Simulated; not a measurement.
Values are calculated unless marked as measured or tabulated.
Fl, 114 electrons, occupied as [Rn] 5f14 6d9 7s2 7p2 6f1 (a chosen configuration; the ground configuration is not known). Code: a radial shooting solver on a logarithmic mesh with Libxc functionals. Model: scalar-relativistic Kohn-Sham, SCAN, spin-polarised, spherical densities, finite nucleus; open shells are filled with parallel spins first (spin-orbit coupling, left out, can overturn this in heavy ions); meta-GGA in the generalised Kohn-Sham scheme; Fermi nuclear charge, rms radius 6.1 fm (estimated from 0.836 A^(1/3) + 0.57 fm).

Normalised radial functions P(r) = r R(r), r in bohr:

r	6d down
0.0009264	0.0000
0.001349	0.0001
0.001949	0.0002
0.002839	0.0005
0.004102	0.0013
0.005975	0.0033
0.008633	0.0082
0.01257	0.0199
0.01817	0.0448
0.02646	0.0936
0.03823	0.1672
0.05568	0.2380
0.08109	0.2089
0.1172	-0.0108
0.1706	-0.2970
0.2465	-0.2164
0.3591	0.2980
0.5188	0.4353
0.7556	-0.2358
1.092	-0.8796
1.59	-0.8461
2.297	-0.4388
3.346	-0.1254
4.835	-0.0178
7.041	-0.0009
10.26	0.0000
14.82	0.0000
21.58	0.0000
31.18	0.0000
45.41	0.0000

6d down: eigenvalue -25.954 eV, 3 radial nodes at r = 0.116, 0.293, 0.681 bohr, <r> = 1.50 bohr, 90 % of the charge inside 2.21 bohr.

Empty levels of this run are not shown, since the potential may be unsettled where no density lies.

Run time: the run behind this took 0.38 s of wall time on one thread of Intel Xeon Platinum 8375C. The host was shared with other jobs.
